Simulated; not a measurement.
Species: the californium ion Cf79+. Configuration: [Ar] 3d1 (the NIST ground configuration). All-electron calculation, non-relativistic Kohn-Sham, LDA (Slater exchange, Perdew-Wang correlation), spin-unpolarised, spherical densities, point nucleus; relativity is left out, which matters for an element this heavy. Program: a radial shooting solver on a logarithmic mesh with Libxc functionals.

Radial electron density D(r) = 4 pi r^2 rho(r):

| r (bohr) | D(r) (e/bohr) |
|---|---|
| 0.001097 | 8.272 |
| 0.001362 | 12.10 |
| 0.00169 | 17.48 |
| 0.002097 | 24.86 |
| 0.002624 | 35.10 |
| 0.003256 | 47.78 |
| 0.004042 | 63.17 |
| 0.005016 | 80.55 |
| 0.006225 | 98.31 |
| 0.007726 | 113.9 |
| 0.009589 | 124.1 |
| 0.012 | 127.0 |
| 0.01489 | 123.0 |
| 0.01848 | 117.7 |
| 0.02293 | 119.4 |
| 0.02846 | 133.3 |
| 0.03533 | 153.7 |
| 0.04384 | 162.8 |
| 0.05485 | 143.0 |
| 0.06808 | 103.3 |
| 0.08449 | 74.81 |
| 0.1049 | 75.69 |
| 0.1301 | 82.95 |
| 0.1615 | 65.49 |
| 0.2005 | 31.54 |
| 0.2508 | 7.904 |
| 0.3113 | 1.014 |
| 0.3863 | 0.05539 |
| 0.4794 | 0.001068 |

D(r) has 3 maxima, at r = 0.0115, 0.0428, 0.128 bohr, and minima at 0.0200, 0.0923 bohr, inside which lie 1.94, 10.65 electrons.

The calculation behind this needed 0.05 s of wall time on one thread (processor not recorded).
